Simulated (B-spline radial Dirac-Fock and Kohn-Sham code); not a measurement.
**The L3-M45M45 Auger spectrum of Pa**

System: atomic protactinium in the configuration 1s2 2s2 2p6 3s2 3p6 3d10 4s2 4p6 4d10 4f14 5s2 5p6 5d10 5f2 6s2 6p6 6d3 (not the ground configuration).

The computed values come from a radial finite-basis atomic code: multi-electron Dirac-Fock with separately optimised hole states, Breit and Lamb-shift corrections added in first order. The two-hole levels come from diagonalising the Coulomb interaction among the jj configurations; intensities are independent-particle Coulomb rates. Kinetic energies are from the vacuum level. Correlation energy is missing from these numbers. Open outer shells are spectators and are not coupled to the holes.

| kinetic energy (eV) | J | leading jj holes (weight) | leading LS term (weight) |
| --- | --- | --- | --- |
| 9384.1 | 0 | M4M4 (1.00) | ³P0 (0.54) |
| 9414.2 | 2 | M4M4 (1.00) | ³F2 (0.63) |
| 9570.2 | 4 | M4M5 (1.00) | ¹G4 (0.84) |
| 9571.3 | 1 | M4M5 (1.00) | ³P1 (1.00) |
| 9577.0 | 2 | M4M5 (1.00) | ³P2 (0.51) |
| 9589.3 | 3 | M4M5 (1.00) | ³F3 (1.00) |
| 9717.8 | 0 | M5M5 (1.00) | ¹S0 (0.54) |
| 9743.3 | 2 | M5M5 (1.00) | ¹D2 (0.49) |
| 9754.0 | 4 | M5M5 (1.00) | ³F4 (0.84) |

The intensity is shared as follows: 9570.2 eV 47.3 %, 9754.0 eV 25.5 %, 9589.3 eV 8.0 %, 9743.3 eV 7.9 %, 9577.0 eV 6.1 %, 9414.2 eV 2.7 %, 9717.8 eV 1.5 %, 9384.1 eV 0.5 %, 9571.3 eV 0.5 %.

The strongest line, by its leading LS label ¹G4, lies at 9570.2 eV. The mean weight of the leading component is 1.00 in jj and 0.71 in LS coupling, so jj labels describe these levels better.
